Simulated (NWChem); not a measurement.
|  | SMILES | formula | geometry optimised at |
|---|---|---|---|
| A | F[SiH3] | SiH3F | PBE0/def2-SVP |
| B | [GaH] | GaH, singlet | PBE0-D3(BJ)/def2-TZVP |
| C | [S]=[Ge] | GeS, singlet | PBE0/def2-SVP |
| D | [OH][Na] | NaOH | PBE0/def2-SVP |

Rank by vertical ionisation energy (ΔSCF), lowest first, as NWChem gives it at B3LYP/aug-cc-pVDZ.

D (8.19 eV), B (8.49 eV), C (10.39 eV), A (12.49 eV)
